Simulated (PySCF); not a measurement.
# Two probes of the same atoms: core binding energy and nuclear shielding

Compound: C4H14AlNSi2.
SMILES with atom numbers: `[SiH3:1][N:2]([SiH3:3])[C@@H:4]1[CH2:5][CH2:6][AlH:7][CH2:8]1`

Cartesian coordinates in Å at the PBE0-D3(BJ)/def2-SVP level; atoms count from 1:
```xyz
22
C4H14AlNSi2 angstrom
Si    -1.981   -0.709    1.173
N     -1.254   -0.055   -0.274
Si    -2.174    0.612   -1.599
C      0.205    0.121   -0.370
C      0.971   -1.112    0.147
C      2.492   -0.915    0.038
Al     2.653    1.007    0.435
C      0.732    1.402    0.303
H     -3.448   -0.453    1.089
H     -1.443   -0.051    2.409
H     -1.764   -2.181    1.336
H     -2.058    2.105   -1.691
H     -1.664    0.061   -2.895
H     -3.610    0.251   -1.427
H      0.448    0.193   -1.451
H      0.612   -2.008   -0.387
H      0.703   -1.262    1.211
H      2.827   -1.102   -1.001
H      3.054   -1.626    0.664
H      3.912    1.927    0.754
H      0.320    1.462    1.331
H      0.396    2.315   -0.213
```

Binding energies: delta-SCF UKS SCAN, pcX-2 on the ionised atom, pcseg-1 elsewhere, spin-free X2C (PySCF 2.14.0). Shieldings: GIAO HF/pcSseg-1, non-relativistic, same geometry.

```
atom  C 1s (eV)
  C4     291.30
  C5     290.35
  C6     289.54
  C8     289.34
```

**Question.** What are the absolute isotropic shieldings of these atoms?

**Answer.** 
```
atom                   environment  C 1s (eV)  isotropic shielding (ppm)
  C8               ring CH2 carbon     289.34                      176.4
  C6               ring CH2 carbon     289.54                      183.0
  C5               ring CH2 carbon     290.35                      156.7
  C4  sp3 carbon bound to nitrogen     291.30                      137.9
```

**Question.** Among the listed atoms, is the one with the highest binding energy also the least shielded?

**Answer.** Yes: C4 has both (291.30 eV, 137.9 ppm).

By binding energy: C8 < C6 < C5 < C4. By shielding: C4 < C5 < C8 < C6.

One conformer (not necessarily the lowest) at the PBE0-D3(BJ)/def2-SVP geometry, without solvent, vibrations or thermal averaging.

Time and hardware: of two timed runs behind this (inputs of 22 atoms), the shorter took 50 s of wall time and the longer 8.1 min, on one thread of Arm Neoverse N1. Among them: HF/pcSseg-1 NMR shielding, 50 s. The hosts were shared, so the times are rough.
